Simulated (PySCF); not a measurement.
**Trend along the halogens: MSi anions**

PBE with double-zeta basis sets in PySCF, for the lowest determinant that a PBE0 search found; no spin–orbit coupling. De refers to high-spin ground-configuration atoms (the charge goes to the atom of lower measured ionisation energy or higher electron affinity, which is not always the lowest computed limit). A positive dipole points towards Si; it is taken about the centre of mass and depends on that origin.

```json
{"M": "F", "basis": "def2-SVPD", "charged atom": "F−", "state (unpaired electrons)": "triplet (π ↑↑)", "Re (Å)": "1.795", "ωe (cm⁻¹)": "575", "De (eV)": "3.08", "μ (D)": "-1.71"}
{"M": "Cl", "basis": "def2-SVPD", "charged atom": "Cl−", "state (unpaired electrons)": "triplet (π ↑↑)", "Re (Å)": "2.316", "ωe (cm⁻¹)": "332", "De (eV)": "1.94", "μ (D)": "-1.98"}
{"M": "I", "basis": "def2-SVPD", "charged atom": "I−", "state (unpaired electrons)": "triplet (π ↑↑)", "Re (Å)": "2.692", "ωe (cm⁻¹)": "233", "De (eV)": "1.63", "μ (D)": "-4.50"}
{"M": "At", "basis": "def2-SVPD", "charged atom": "At−", "state (unpaired electrons)": "triplet (π ↑↑)", "Re (Å)": "2.800", "ωe (cm⁻¹)": "216", "De (eV)": "n/a", "μ (D)": "-5.32"}
```

The shortest bond is that of SiF⁻ (1.795 Å), the longest that of SiAt⁻ (2.800 Å).

Down a group the atoms grow and get heavier, so bonds lengthen and wavenumbers fall; this series shows no clear exception.

Spin–orbit coupling is left out, which matters for elements this heavy, above all for dissociation energies. For an ion De counts to the pair picked by the measured ionisation energies or electron affinities, which need not be the lowest pair at this level. The highest Kohn–Sham level is positive in some of these anions. Much of that is self-interaction error, but it also means that the finite basis helps to hold the extra electron. States were picked by a PBE0 search and need not be the measured ground states.
